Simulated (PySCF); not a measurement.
Identify the unknown among the candidates.

All candidates are C8H8O.

| technique | computed result |
| --- | --- |
| UV, first state | lowest singlet excitation: 3.51 eV (354 nm, f = 0.000) [TDDFT PBE0/def2-SVPD] |
| Polarisability | 100.0 au [PBE0/def2-SVPD] |
| UV, strongest line | among the 6 lowest singlet transitions: S5 at 5.96 eV (208 nm, f = 0.401) [TDDFT PBE0/def2-SVPD] |
| Triplet | lowest triplet excitation (Tamm–Dancoff): 2.41 eV [TDA PBE0/def2-SVPD] |
| 13C NMR | chemical shifts (computed TMS as zero) by class: 187.4 (1 C), 154.5 (1 C), 152.7 (1 C), 149.8 (1 C), 144.5 (1 C), 139.6 (1 C), 139.0 (1 C), 30.4 (1 C) ppm [GIAO PBE0/pcSseg-1] |
| Dipole | 5.00 D [PBE0/def2-SVPD] |
| 1H NMR | chemical shifts (computed TMS as zero) by class: 7.18 (1 H), 7.15 (1 H), 7.08 (1 H), 6.93 (1 H), 6.90 (1 H), 2.33 (3 H) ppm [GIAO PBE0/pcSseg-1] |
| Rotational structure | rotational constants A, B, C: 2.342, 1.634, 0.968 GHz [GFN2-xTB] |
| NMR, other nuclei | isotropic shieldings of nuclei other than C and H, by class: -271 (1 O) ppm [GIAO PBE0/pcSseg-1] |

Electronic properties: PySCF, gas phase, density fitting. Levels stand in brackets. Geometry: GFN2-xTB; no solvent, vibrations or thermal averaging. NMR classes are plain means over equivalent atoms (diastereotopic ones count apart unless rotation or inversion swaps them), as if these changed places fast.

Question: Which candidate is it?
A. `Cc1ccccc(=O)c1`
B. `c1ccc2c(c1)CCO2`
C. `Cc1cccc(C=O)c1`

Answer: A. It is `Cc1ccccc(=O)c1`. Numbering: `[CH3:1][c:2]1[cH:3][cH:4][cH:5][cH:6][c:7](=[O:8])[cH:9]1`. Its formula, C8H8O, gives 5 degrees of unsaturation: 1 ring and 4 π bonds in the structure found (Kekulé form). 8 carbons fall into 8 classes; from least to most shielded: ring carbonyl carbon [C7] (187.4 ppm), unsaturated ring CH carbon [C6] (154.5 ppm), unsaturated ring CH carbon [C9] (152.7 ppm), unsaturated ring carbon [C2] (149.8 ppm), unsaturated ring CH carbon [C3] (144.5 ppm), unsaturated ring CH carbon [C4] (139.6 ppm), unsaturated ring CH carbon [C5] (139.0 ppm), carbon bonded to C and 3 H [C1] (30.4 ppm). Hydrogen classes from least to most shielded: 1 H on an unsaturated ring CH carbon, C9 (7.18 ppm), 1 H on an unsaturated ring CH carbon, C6 (7.15 ppm), 1 H on an unsaturated ring CH carbon, C5 (7.08 ppm), 1 H on an unsaturated ring CH carbon, C4 (6.93 ppm), 1 H on an unsaturated ring CH carbon, C3 (6.90 ppm), 3 H on a carbon bonded to C and 3 H, C1 (2.33 ppm, a mean of values up to 0.6 ppm apart in this geometry). The other shieldings belong to: -271 ppm, carbonyl oxygen [O8]. S1 is mainly HOMO−1→LUMO (weight 0.96); the largest Löwdin shares of the orbital it empties are 0.69 on the carbonyl oxygen, 0.12 on the ring carbonyl carbon and 0.07 on each of 2 atoms of one kind (unsaturated ring CH carbon), of the orbital it fills 0.18 on an unsaturated ring CH carbon, 0.17 on an unsaturated ring CH carbon, 0.16 on an unsaturated ring CH carbon and 0.15 on an unsaturated ring CH carbon. The optimised geometry has point group Cs and is an asymmetric top.

The others, at the same levels:
- `Cc1cccc(C=O)c1` fails: its computed 13C shifts are 196.1 (1 C), 144.2 (1 C), 141.0 (1 C), 140.8 (1 C), 140.1 (1 C), 134.6 (1 C), 131.3 (1 C), 24.0 (1 C) ppm, 1H shifts are 10.18 (1 H), 8.37 (1 H), 7.78 (1 H), 7.74 (1 H), 7.70 (1 H), 2.63 (3 H) ppm and lowest singlet excitation is 3.71 eV (334 nm, f = 0.000) (against 3.51 eV).
- `c1ccc2c(c1)CCO2` fails: its computed 13C shifts are 168.3 (1 C), 133.4 (1 C), 131.0 (1 C), 130.2 (1 C), 124.5 (1 C), 114.1 (1 C), 72.5 (1 C), 33.5 (1 C) ppm, 1H shifts are 7.51 (1 H), 7.37 (1 H), 7.04 (1 H), 6.96 (1 H), 4.77 (2 H), 3.37 (2 H) ppm and lowest singlet excitation is 4.93 eV (251 nm, f = 0.058) (against 3.51 eV).

Each candidate is one conformer, not necessarily the lowest. Dipoles, sizes and rotational constants follow the conformer. The torsions of the flexible species, by atom-mapped SMILES:
- `[CH3:1][c:2]1[cH:3][cH:4][cH:5][c:6]([CH:7]=[O:8])[cH:9]1`: C5–C6–C7–O8 0°

Wall times with 17 atoms in the input: PBE0/pcSseg-1 NMR shielding (3 runs), 25 s to 2.8 min each; TDDFT PBE0/def2-SVPD (3 runs), 33 s to 3.8 min each. They ran on one thread of AMD EPYC 9R45 or Intel Xeon at 2.5 GHz (where recorded). The times give a sense of scale, and aren't a controlled comparison. Some hosts were shared with other jobs.
